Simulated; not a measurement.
PBE exchange is replaced step by step with exact exchange (0 % is PBE, 25 % PBE0; no dispersion term), basis def2-TZVP. System: the cluster Be₃Te₂⁺ (the lowest doublet isomer of a short search). Charge 1, multiplicity 2. Geometry: PBE-D4/def2-SVP, each spin state at its own.

The relaxed quartet has other bonds than the doublet, so its gap is one between isomers.

Geometry of the doublet:

```
atom   x (Å)   y (Å)   z (Å)
 Be1  -0.552  -1.051   0.617
 Be2   1.250   0.372   0.301
 Be3  -0.697   0.680  -0.918
 Te4  -0.685   1.176   1.391
 Te5   0.685  -1.176  -1.391
```

In the def2 sets Te takes a core potential; there is no spin–orbit coupling. The structure comes from a short search, and lower isomers may exist.

HOMO and LUMO are taken over both spins.

```
exact exchange (%)  HOMO (eV)  LUMO (eV)  gap (eV)   ⟨S²⟩  quartet − doublet (kJ/mol)
                 0      -9.06      -8.08      0.97  0.763                       207.1
                 5      -9.17      -7.95      1.22  0.764                       209.0
                10      -9.28      -7.81      1.47  0.765                       210.8
                15      -9.39      -7.68      1.71  0.766                       212.4
                35      -9.83      -7.14      2.69  0.770                       218.0
                50     -10.16      -6.74      3.42  0.773                       220.8
```

(1) Estimate the row for 25 %.

## Answers

(1) 
```
exact exchange (%)  HOMO (eV)  LUMO (eV)  gap (eV)   ⟨S²⟩  quartet − doublet (kJ/mol)
                25      -9.61      -7.41      2.20  0.768                       215.5
```

Time and hardware: 14 timed runs behind this (inputs of 5 atoms) took 2.4 to 4.8 s of wall time each (median 3.4 s), on 4 threads of Arm Neoverse V2. Launch command: `dft run in.yaml --threads 4 --pin off --events-out ev --progress --plain --max-ram 3916MiB`. The hosts were shared, so the times are rough. The program was a development build.
